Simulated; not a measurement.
Results of a calculation; reference values are marked as such.
A nucleus of charge 99.1 with 97 electrons, configuration [Rn] 5f11.

Code: a radial shooting solver on a logarithmic mesh with Libxc functionals. Model: scalar-relativistic Kohn-Sham, r2SCAN, spin-polarised, spherical densities, finite nucleus; open shells are filled with parallel spins first (spin-orbit coupling, left out, can overturn this in heavy ions); meta-GGA in the generalised Kohn-Sham scheme; Fermi nuclear charge, rms radius 5.85 fm (estimated from 0.836 A^(1/3) + 0.57 fm).

Energy parts (Ry):
part                        energy
total                  -67773.8906
kinetic                 82410.7379
electron-nucleus      -173957.0060
Hartree                 24854.3074
exchange-correlation    -1081.9299

Orbitals (lengths in bohr, moments of r in powers of bohr):
orbital  occ.  eigenvalue (Ry)      <r^2>
1s down     1        -10253.53  0.0002107
1s up       1        -10253.53  0.0002107
2s down     1        -1977.832   0.003114
2s up       1        -1977.832   0.003114
2p up       3        -1596.500   0.002910
2p down     3        -1596.500   0.002910
3s up       1        -513.0517    0.01996
3s down     1        -513.0081    0.01996
3p up       3        -408.6907    0.02212
3p down     3        -408.6441    0.02212
3d up       5        -328.0613    0.01857
3d down     5        -328.0257    0.01857
4s up       1        -137.6602    0.09065
4s down     1        -137.6406    0.09067
4p up       3        -103.5786     0.1080
4p down     3        -103.5671     0.1080
4d up       5        -72.70697     0.1170
4d down     5        -72.69186     0.1169
4f up       7        -41.36407     0.1114
4f down     7        -41.32900     0.1113
5s up       1        -32.47584     0.3749
5s down     1        -32.35972     0.3736
5p up       3        -21.66983     0.4819
5p down     3        -21.50900     0.4802
5d up       5        -11.14682     0.6515
5d down     5        -10.95681     0.6504
6s up       1         -5.60183      1.817
6s down     1         -5.45976      1.846
6p up       3         -3.06361      2.880
6p down     3         -2.97519      2.946
5f up       7         -1.57642      1.537
5f down     4         -1.40453      1.624

The highest occupied level is 5f down at -19.110 eV. Spin moment in Bohr magnetons: 3.

Run time: the run behind this took 0.32 s (wall time) on one thread (processor not recorded).
